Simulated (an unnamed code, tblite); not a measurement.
Spin states of RuCO tetrabenzoporphyrin (C37H20N4ORu), formally d⁶, each relaxed with PBE-D4/def2-SVP in the unnamed code. Electronic energies in the gas phase.

In the def2 sets Ru takes a core potential; there is no spin–orbit coupling. The xTB rows come from tblite. Single mean-field runs in def2-SVP are fitted with def2-universal-jkfit. HOMO above LUMO, or a gap near zero within one spin, warns that the state may not be the lowest or that an electron is smeared out.

Singlet geometry:

```xyz
63

C     6.113   -0.575   -2.737
C     5.533   -1.657   -3.441
C     4.192   -2.007   -3.245
C     3.433   -1.252   -2.333
C     4.015   -0.169   -1.628
C     5.364    0.177   -1.825
C     2.966    0.379   -0.780
C     3.125    1.460    0.083
C     2.163    2.000    0.934
N     0.859    1.558    1.055
C     0.227    2.347    1.998
C    -1.100    2.218    2.403
C    -2.023    1.274    1.959
N    -1.780    0.299    1.009
C    -2.941   -0.435    0.846
C    -3.102   -1.511   -0.024
C    -2.138   -2.056   -0.869
N    -0.838   -1.602   -1.003
C    -0.201   -2.403   -1.933
C     1.123   -2.269   -2.344
C     2.049   -1.331   -1.893
N     1.801   -0.344   -0.957
C    -1.121   -3.423   -2.413
C    -0.986   -4.474   -3.338
C    -2.097   -5.292   -3.577
C    -3.322   -5.072   -2.904
C    -3.460   -4.030   -1.980
C    -2.348   -3.203   -1.739
C    -3.974    0.078    1.733
C    -5.307   -0.300    1.968
C    -6.044    0.424    2.912
C    -5.464    1.505    3.616
C    -4.135    1.883    3.389
C    -3.392    1.162    2.438
C     1.162    3.333    2.518
C     1.042    4.351    3.480
C     2.165    5.142    3.751
C     3.391    4.922    3.078
C     3.516    3.908    2.121
C     2.390    3.113    1.843
H     7.170   -0.323   -2.911
H     6.147   -2.230   -4.151
H     3.749   -2.851   -3.797
H     5.824    1.016   -1.281
H     4.119    1.928    0.106
H    -1.451    2.928    3.165
H    -4.092   -1.988   -0.036
H     1.479   -2.989   -3.094
H    -0.037   -4.653   -3.865
H    -2.018   -6.120   -4.298
H    -4.178   -5.732   -3.112
H    -4.417   -3.867   -1.461
H    -5.767   -1.140    1.426
H    -7.091    0.150    3.113
H    -6.068    2.056    4.353
H    -3.692    2.725    3.942
H     0.094    4.529    4.009
H     2.097    5.947    4.498
H     4.256    5.560    3.311
H     4.473    3.744    1.604
Ru   -0.035    0.076   -0.088
C    -0.543    1.187   -1.376
O    -0.879    1.920   -2.226
```

Triplet geometry:

Cartesian coordinates in Å:
```
C -2.446 3.461 -5.229
C -1.217 4.152 -5.152
C -0.263 3.814 -4.177
C -0.561 2.774 -3.287
C -1.795 2.079 -3.363
C -2.748 2.421 -4.337
C -1.770 1.084 -2.307
C -2.799 0.188 -2.030
C -2.833 -0.761 -1.011
N -1.812 -0.993 -0.083
C -2.223 -2.004 0.753
C -1.487 -2.543 1.815
C -0.220 -2.119 2.233
N 0.533 -1.128 1.650
C 1.733 -1.024 2.362
C 2.764 -0.132 2.080
C 2.796 0.821 1.066
N 1.783 1.041 0.127
C 2.188 2.060 -0.702
C 1.465 2.579 -1.782
C 0.185 2.175 -2.181
N -0.563 1.176 -1.606
C 3.504 2.540 -0.285
C 4.345 3.548 -0.775
C 5.577 3.760 -0.135
C 5.957 2.977 0.977
C 5.117 1.968 1.472
C 3.885 1.752 0.832
C 1.734 -1.980 3.454
C 2.665 -2.286 4.461
C 2.343 -3.294 5.382
C 1.113 -3.984 5.305
C 0.179 -3.679 4.301
C 0.499 -2.674 3.378
C -3.566 -2.441 0.375
C -4.428 -3.414 0.898
C -5.680 -3.594 0.287
C -6.060 -2.811 -0.825
C -5.200 -1.834 -1.350
C -3.946 -1.654 -0.742
H -3.177 3.743 -6.002
H -1.006 4.964 -5.864
H 0.692 4.358 -4.121
H -3.710 1.890 -4.407
H -3.685 0.243 -2.677
H -1.956 -3.354 2.387
H 3.644 -0.178 2.737
H 1.932 3.393 -2.351
H 4.053 4.163 -1.640
H 6.256 4.545 -0.502
H 6.928 3.161 1.461
H 5.424 1.365 2.340
H 3.626 -1.754 4.531
H 3.058 -3.552 6.177
H 0.886 -4.770 6.041
H -0.778 -4.220 4.248
H -4.139 -4.026 1.766
H -6.374 -4.353 0.678
H -7.046 -2.971 -1.287
H -5.508 -1.229 -2.217
Ru 0.057 -0.092 -0.084
C 0.793 -1.280 -1.172
O 1.280 -2.067 -1.893
```

Run but left out: HF/def2-SVP, MP2/def2-SVP (singlet: restricted singlet, unstable towards broken spin symmetry); B2PLYP/def2-SVP (singlet: restricted singlet, unstable in another Hartree–Fock run and untested here).

Only these spin states were relaxed. A quintet, which d6 allows, wasn't run and may lie lower.

```json
{"level": "GFN1-xTB", "triplet − singlet (kJ/mol)": "148.5", "lowest of these": "singlet", "remarks": "–"}
{"level": "GFN2-xTB", "triplet − singlet (kJ/mol)": "148.5", "lowest of these": "singlet", "remarks": "–"}
{"level": "PBE-D4/def2-SVP", "triplet − singlet (kJ/mol)": "159.2", "lowest of these": "singlet", "remarks": "gap within one spin near zero (triplet), restricted SCF unstable in HF (singlet)"}
{"level": "r2SCAN-D4/def2-SVP", "triplet − singlet (kJ/mol)": "156.2", "lowest of these": "singlet", "remarks": "restricted SCF unstable in HF (singlet)"}
{"level": "PBE0-D4/def2-SVP", "triplet − singlet (kJ/mol)": "161.3", "lowest of these": "singlet", "remarks": "restricted SCF unstable in HF (singlet)"}
{"level": "CAM-B3LYP-D4/def2-SVP", "triplet − singlet (kJ/mol)": "151.5", "lowest of these": "singlet", "remarks": "restricted SCF unstable in HF (singlet)"}
```

| state | donor atoms | mean metal–ligand distance (Å) | range (Å) | Mulliken spin on the metal (PBE0) |
| --- | --- | --- | --- | --- |
| singlet | 5 | 2.014 | 1.77–2.07 | 0 |
| triplet | 5 | 2.014 | 1.77–2.08 | 0.00 |

⟨S²⟩ at PBE0-D4/def2-SVP: singlet 0.00 (pure 0.00), triplet 2.05 (pure 2.00). The unpaired electrons of the triplet sit mostly on the ligands.

Change of the triplet − singlet gap on mixing in exact exchange, in kJ/mol: PBE to PBE0 (25 % exact exchange) 2.1.

The xTB methods have no spin-polarisation term.

Wall times with 63 atoms in the input: PBE-D4/def2-SVP single point in the unnamed code (2 runs), 8 to 32 s each on one NVIDIA H100 GPU, with 5 threads; PBE0-D4/def2-SVP single point in the unnamed code (2 runs), 8 to 34 s each on one NVIDIA H100 GPU, with 5 threads; r2SCAN-D4/def2-SVP single point in the unnamed code (2 runs), 12 to 34 s each on one NVIDIA H100 GPU, with 5 threads; CAM-B3LYP-D4/def2-SVP single point in the unnamed code (2 runs), 17 to 37 s each on one NVIDIA H100 GPU, with 5 threads; PBE-D4/def2-SVP relaxation in the unnamed code (2 runs), 62 to 63 s each on one NVIDIA H100 GPU, with 5 threads. They ran on 5 threads of AMD EPYC 7R13, plus one NVIDIA H100 GPU. Each time covers all that its run computed. The hosts and some GPUs were shared, and the unnamed code was a development build.
